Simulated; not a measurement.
Values are calculated unless marked as measured or tabulated.
Species: Og I. Configuration: [Rn] 5f14 6d10 7s2 7p6 (a chosen configuration; the ground configuration is not known).

Code: a radial shooting solver on a logarithmic mesh with Libxc functionals. Model: scalar-relativistic Kohn-Sham, SOGGA, spin-polarised, spherical densities, point nucleus.

Energy parts (hartree):
total: -54479.4661
kinetic: 79148.5376
electron-nucleus: -151727.8551
Hartree: 18848.1769
exchange-correlation: -748.3255

Orbitals (lengths in bohr, moments of r in powers of bohr; r(max) is where P^2 peaks):
\begin{tabular}{lrrrr}
orbital & occ. & eigenvalue (hartree) & r(max) & <1/r> \\ \hline
1s & 2 & -8304.904 & 0.004351 & 229.7 \\
2s & 2 & -1742.048 & 0.03020 & 53.69 \\
2p & 6 & -1231.684 & 0.02961 & 33.77 \\
3s & 2 & -472.7734 & 0.08899 & 18.51 \\
3p & 6 & -338.1264 & 0.1007 & 13.25 \\
3d & 10 & -269.5717 & 0.08396 & 11.78 \\
4s & 2 & -139.2479 & 0.1983 & 7.966 \\
4p & 6 & -95.99479 & 0.2292 & 6.064 \\
4d & 10 & -69.99335 & 0.2325 & 5.387 \\
4f & 14 & -46.96208 & 0.1949 & 5.005 \\
5s & 2 & -38.60062 & 0.3929 & 3.773 \\
5p & 6 & -24.04607 & 0.4620 & 2.938 \\
5d & 10 & -14.36617 & 0.5065 & 2.518 \\
5f & 14 & -5.67174 & 0.5458 & 2.112 \\
6s & 2 & -8.32133 & 0.7603 & 1.769 \\
6p & 6 & -4.10345 & 0.9353 & 1.331 \\
6d & 10 & -1.31810 & 1.148 & 0.9990 \\
7s & 2 & -1.05022 & 1.598 & 0.7375 \\
7p & 6 & -0.25878 & 2.267 & 0.4688 \\
\end{tabular}

The highest occupied level is 7p at -7.042 eV. The density falls to 0.001 e/bohr^3 at r = 4.77 bohr. Summed over all electrons, <r^2> = 97.40 bohr^2, which gives a Langevin (diamagnetic) susceptibility term of -77.1 x 10^-6 cm^3/mol.

The calculation behind this took 0.41 s on one thread (processor not recorded).
